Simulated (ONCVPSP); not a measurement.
## tin (Sn): ONCV pseudisation with LDA (Perdew-Wang 92), fully relativistic reference atom.

```json
{
  "Element": "tin (Sn)",
  "Generator": "ONCVPSP 4.0.1",
  "Type": "optimised norm-conserving Vanderbilt (ONCV)",
  "Functional": "LDA (Perdew-Wang 92)",
  "Relativity": "fully relativistic",
  "Frozen core": "[Ar] 3d10",
  "Valence charge": "22",
  "Reference configuration": "4s2 4p6 4d10 5s2 5p2",
  "Partial waves": "4s+5s: rc 1.35 bohr, ncon 5, nbas 8, qcut 10.1 1/bohr, 2 projectors; 4p+5p: rc 1.55 bohr, ncon 4, nbas 8, qcut 8.9 1/bohr, 2 projectors; 4d: rc 0.95 bohr, ncon 4, nbas 7, qcut 11 1/bohr, 2 projectors, debl 3.4 Ha",
  "Local potential": "polynomial inside 0.65 bohr (lpopt 5, dvloc0 1 Ha)",
  "Core correction": "none"
}
```

Open shells are filled in proportion to 2j + 1.

Estimate the cutoffs (Ha) at which the residual kinetic energy of the hardest occupied pseudo-wave falls to 1 and 0.1 mHa per electron.

49 Ha and 60 Ha.

What does a ghost test show?

Ghosts flagged at negative energy: s at -108.1 eV; GHOST(+) flagged for p3/2 at 262.8 eV. A true bound ghost makes a file unfit for plane-wave use.

Which valence shell sets the plane-wave cutoff?

4d: 49 Ha for 1 mHa per electron, against 41 Ha for 4s.

Tests: 4s2 4p6 4d10 5s2 5p1; 4s2 4p6 4d10 5s2 5p0; 4s2 4p6 4d10 5s1 5p0; 4s2 4p6 4d9 5s2 5p3. Which has the largest error in its energy relative to the reference configuration, and how large is it?

4s2 4p6 4d9 5s2 5p3, with +8.5 meV (all-electron minus pseudo) on +24.33 eV.

Timing: the ONCVPSP run behind this took 6.1 s (wall time) on one thread (processor not recorded).
